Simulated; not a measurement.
Rb III, configuration [Ar] 3d10 4s2 4p5 (the NIST ground configuration).

Method: Dirac Kohn-Sham, BLYP, spin-unpolarised, spherical densities, finite nucleus; open shells are shared between the two j in proportion to 2j + 1; Fermi nuclear charge, rms radius 4.2036 fm; computed with a radial shooting solver on a logarithmic mesh with Libxc functionals.

Energy parts (eV):
part                       energy
total                  -81109.771
kinetic                 83424.019
electron-nucleus      -195150.173
Hartree                 33356.988
exchange-correlation    -2740.605

Orbitals (lengths in bohr, moments of r in powers of bohr; <r^-3> diverges for s and p1/2):
orbital     occ.  eigenvalue (eV)  <r^-3>  small-component weight
1s1/2          2        -15051.31       -                1.81e-02
2s1/2          2        -2027.584       -                3.61e-03
2p1/2          2        -1841.209       -                3.61e-03
2p3/2          4        -1780.377    1567                3.51e-03
3s1/2          2        -317.4651       -                8.97e-04
3p1/2          2        -250.7072       -                8.46e-04
3p3/2          4        -241.5606   238.0                8.20e-04
3d3/2          4        -124.6657   31.79                7.03e-04
3d5/2          6        -123.1118   30.63                6.96e-04
4s1/2          2         -50.2023       -                1.65e-04
4p1/2    1.66667         -34.2265       -                1.28e-04
4p3/2    3.33333         -33.2375   25.82                1.24e-04
4d3/2          0         -12.8000   1.411                5.15e-05
4d5/2          0         -12.7335   1.361                5.10e-05
5s1/2          0         -13.3856       -                3.29e-05

The highest occupied level is 4p3/2 at -33.237 eV. For comparison, the ionisation energy in NIST's Atomic Spectra Database is 39.247 eV (semi-empirical). In exact Kohn-Sham theory the highest level is minus the ionisation energy, but local and semilocal functionals leave it too shallow, through self-interaction and a potential that decays too fast; potentials with the right tail come closer.

Beside tabulated values, note that spin-unpolarised runs miss the spin-polarisation part of the exchange energy of open shells.

Time and hardware: the run behind this took 0.12 s of wall time on one thread (processor not recorded).
